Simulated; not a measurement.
Input (RPA@PBE/def2-TZVPP) for CuF in a triplet state, an excited state (the ground state is a closed-shell singlet):

Input:
```yaml
crystal:
  periodic: [false, false, false]
  atoms:
    - {symbol: Cu, position_ang: [-0.00000000, -0.00000000, -0.41803296]}
    - {symbol: F, position_ang: [0.00000000, 0.00000000, 1.34699509]}
basis:
  gaussian:
    orbitals: def2-TZVPP
hamiltonian:
  xc: pbe
magnetization: {spin_polarized: true, initial_magnetization: 2}
correlation: {method: rpa, electrons: outside_noble_gas}
```

Output:

```
WARN dft: RAYON_NUM_THREADS=1 ignored (pool sized by the plan → 1); use --threads N
Functional definition: PBE
integrals: 0.06 GiB planned
660 factors; integrals over basis functions are off by at most 1.4e-3 eV
mean field: 0.25 GiB planned
mean field evaluation 1: about -47344.5761 eV, gradient 3.2e1 eV
mean field evaluation 2: about -47344.5703 eV, gradient 3.2e1 eV
mean field evaluation 4: about -47347.4077 eV, gradient 1.4e1 eV
mean field evaluation 8: about -47347.8194 eV, gradient 1.9e-1 eV
mean field evaluation 16: about -47347.8193 eV, gradient 6.8e-6 eV
mean field evaluation 32: about -47346.3610 eV, gradient 1.5e-5 eV
mean field evaluation 64: about -47346.1176 eV, gradient 2.2e1 eV
mean field evaluation 96: about -47346.4445 eV, gradient 2.4e0 eV
mean field evaluation 128: about -47339.7814 eV, gradient 1.6e1 eV
mean field evaluation 160: about -47346.1430 eV, gradient 3.2e0 eV
mean field -47347.81927390 eV, -1740.0002648111 hartree, gradient 6.8e-6 eV, S^2 2.001683; 10 other end points of the search recorded, 0 dependent functions left out
10 core orbitals not correlated
reference -47302.32800570 eV, -1738.3284915399 hartree; 10, 8 occupied and 75, 77 virtual orbitals, 660 factors
Total energy: -47328.47238115 eV, -1739.2892796163 hartree
```
